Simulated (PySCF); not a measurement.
AlAt⁺: from constants to spectrum

UHF-CCSD(T) constants of AlAt⁺, ²Σ⁺ (doublet), unpaired electrons σ ↑ (PySCF, scalar-relativistic core potentials, basis sets Al cc-pV(D+d)Z, At cc-pVDZ-PP with ECP60; masses 26.9815 and 209.9871 u):

- ωe: 321.8 cm⁻¹
- ωexe: 2.59 cm⁻¹
- Be: 0.1098 cm⁻¹
- αe: 0.000752 cm⁻¹

(1) What force constant and bond length do these constants imply?

(2) Estimate the centrifugal constant D from the Kratzer relation and find the Dunham coefficient a1.

Correlated steps freeze 9 core orbitals. Spin–orbit coupling is left out, which matters for elements this heavy, above all for dissociation energies. The state is the lowest determinant that a PBE0 search found; another state may lie lower at other levels.

Answers

(1) Reduced mass μred = 23.909 u; k = 5.8918×10⁻⁷·μred·ωe² (u, cm⁻¹, mdyn/Å) = 1.46 mdyn/Å; Re = √(16.8576/(μred·Be)) (u, cm⁻¹, Å) = 2.534 Å.

(2) D = 4Be³/ωe² = 5.11e-08 cm⁻¹; a1 = −1 − αeωe/(6Be²) = -4.35.
